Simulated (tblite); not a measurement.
Species: C11H7F.
SMILES: `c1cc2C=C[C@H](C#C)c2cc1F`

All values are computed: GFN2-xTB (tblite) harmonic vibrations without scaling, gas phase. Against measured fundamentals such values can be off by several per cent, at times by over 20.

Harmonic wavenumbers (cm⁻¹): 69.0, 81.9, 156.2, 213.4, 280.8, 286.0, 348.1, 385.4, 402.2, 425.0, 479.2, 513.7, 564.3, 594.9, 645.2, 656.4, 689.3, 727.2, 741.1, 799.8, 832.4, 857.3, 875.2, 880.0, 907.2, 938.1, 986.6, 1051.8, 1065.1, 1105.4, 1134.0, 1159.6, 1175.5, 1191.4, 1230.7, 1267.5, 1296.4, 1367.8, 1432.1, 1458.0, 1587.1, 1607.0, 1617.9, 2292.1, 2892.4, 3092.5, 3106.2, 3110.5, 3126.3, 3142.3, 3399.5.

A = 1645, B = 753.8, C = 550.2 MHz; mass 158.053 u (most abundant isotopes); point group C1, symmetry number 1.

**Question.** Zero-point energy?

**Answer.** Half the sum of the wavenumbers: 30123 cm⁻¹ = 360.35 kJ/mol.

**Question.** What is S at 400 K and 1 bar for an ideal gas of classical rigid rotors and harmonic oscillators?

**Answer.** Translation 178.11, rotation 131.42, vibration 153.65: S = 463.2 J/(mol K).

**Question.** And Cp and H(400 K) − H(0)?

**Answer.** Cp = 219.54 J/(mol K), of which vibrations give 186.28 (their classical limit is 51 R = 424.0); H(400 K) − H(0) = 48.21 kJ/mol without the zero-point energy, 34.90 from vibrations.

**Question.** Which modes carry the vibrational entropy at 400 K?

**Answer.** 69.0 cm⁻¹: 19.92; 81.9 cm⁻¹: 18.51; 156.2 cm⁻¹: 13.22; 213.4 cm⁻¹: 10.71; 280.8 cm⁻¹: 8.58; 286.0 cm⁻¹: 8.44 J/(mol K); the other 45 give 74.28 together.

**Question.** Blend soft modes into free rotors: weight 1/[1 + (100 cm⁻¹/ν̃)⁴] for the oscillator and the rest for a rotor with moment μB/(μ + B), μ = h/(8π²ν), B = 10⁻⁴⁴ kg m². What vibrational entropy results?

**Answer.** 146.04 J/(mol K) in place of 153.65, which changes −T·S at 400 K by +3.05 kJ/mol.

**Question.** How do the functions run with temperature in this model?

**Answer.** 
| T (K) | S (J/(mol K)) | Cp (J/(mol K)) | H − H(0) (kJ/mol) | G − H(0) (kJ/mol) | ln q(vib) |
| --- | --- | --- | --- | --- | --- |
| 150 | 318.8 | 92.0 | 8.78 | -39.04 | 2.00 |
| 250 | 378.1 | 145.4 | 20.62 | -73.91 | 4.21 |
| 298.15 | 405.9 | 171.0 | 28.24 | -92.78 | 5.38 |
| 600 | 566.2 | 288.0 | 99.51 | -240.24 | 13.31 |
| 900 | 695.4 | 347.3 | 195.70 | -430.20 | 21.02 |

q(vib) and H(0) count from the zero-point level.

Hindered rotation and anharmonicity are outside this model. The structure is chiral; the term R ln 2 for an equal mix with its mirror image is left out.

The GFN2-xTB harmonic vibrations run behind this (19 atoms in its input) took 0.85 s of wall time on one thread of Arm Neoverse V1, with a peak memory of 0.18 GiB. The host was shared, so the time is rough.
